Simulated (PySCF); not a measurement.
# Atomic charges by several schemes

Compound: B(TeMe2)F3, C₂H₆BF₃Te.
Z-matrix (Å and degrees, PBE0-D3(BJ)/def2-SVP geometry), rows numbered from 1:
```
B 
Te  1  2.6267
C   2  2.1423  1   91.61
C   2  2.1424  1   90.32  3   -94.70
H   3  1.0971  2  107.58  1   -34.88
H   3  1.0967  2  110.18  1  -156.73
H   3  1.0980  2  107.43  1    83.30
H   4  1.0971  2  107.61  1    36.54
H   4  1.0969  2  110.22  1   158.44
H   4  1.0978  2  107.30  1   -81.61
F   1  1.3375  2  101.50  3   -74.55
F   1  1.3391  2  100.55  3   163.61
F   1  1.3472  2   97.18  3    44.59
```

Density: PBE0/pcSseg-1 (def2-TZVP on Te) (PySCF); schemes: Mulliken and ESP-fitted. Geometry: PBE0-D3(BJ)/def2-SVP; no solvent, vibrations or thermal averaging. Atoms past krypton carry effective core potentials; spin–orbit coupling is left out.

Atoms with like bonding are taken together and averaged. Do the Mulliken and ESP-fitted schemes agree on where the charge is lowest?

All schemes agree: Mulliken C3/C4 (-0.341); ESP-fitted C3/C4 (-0.637).

For which atoms does the sign change between the 2 schemes (beyond +0.03 e in one, beyond −0.03 e in another)?

Te2. Atomic charges aren't observables, and each scheme defines them in its own way.

What partial charge does each atom carry?

In e; atoms taken as equivalent share a row and are averaged (×n: the atom named and its like, n in all):

```json
{"atom": "B1", "environment": "boron bonded to 3 F and Te", "Mulliken": "+0.918", "ESP-fitted": "+0.765"}
{"atom": "Te2", "environment": "tellurium bonded to B and 2 C", "Mulliken": "-0.183", "ESP-fitted": "+0.166"}
{"atom": "C3/C4", "environment": "carbon bonded to Te and 3 H", "Mulliken": "-0.341", "ESP-fitted": "-0.637"}
{"atom": "H5 (×6)", "environment": "hydrogen on C3", "Mulliken": "+0.158", "ESP-fitted": "+0.222"}
{"atom": "F11/F12/F13", "environment": "fluorine bonded to B", "Mulliken": "-0.335", "ESP-fitted": "-0.329"}
```

Mean size of the charges over all atoms: ESP-fitted 0.348 e, Mulliken 0.287 e. Each set sums to the total charge, 0, to within 0.001 e. The Mulliken scheme gives each basis function's population to the atom it is centred on and halves the overlap population of two atoms between them.

Some averages cover members that differ in this geometry: C3/C4, ESP-fitted -0.656 to -0.619; H5 (×6), ESP-fitted +0.208 to +0.237 e.

How many electrons does the ESP-fitted scheme count on F12?

Its own charge is -0.327 e, so Z − q = 9.326.

Sum the charges by element, for elements with more than one atom.

| element | atoms | Mulliken | ESP-fitted |
| --- | --- | --- | --- |
| C | 2 | -0.681 | -1.274 |
| H | 6 | +0.950 | +1.331 |
| F | 3 | -1.004 | -0.988 |

Run time: the PBE0/pcSseg-1 Te:def2-TZVP NMR shielding run behind this (13 atoms in its input) needed 27 s of wall time on one thread of Arm Neoverse V1, with a peak memory of 1 GiB. The host was shared, so the time is rough.
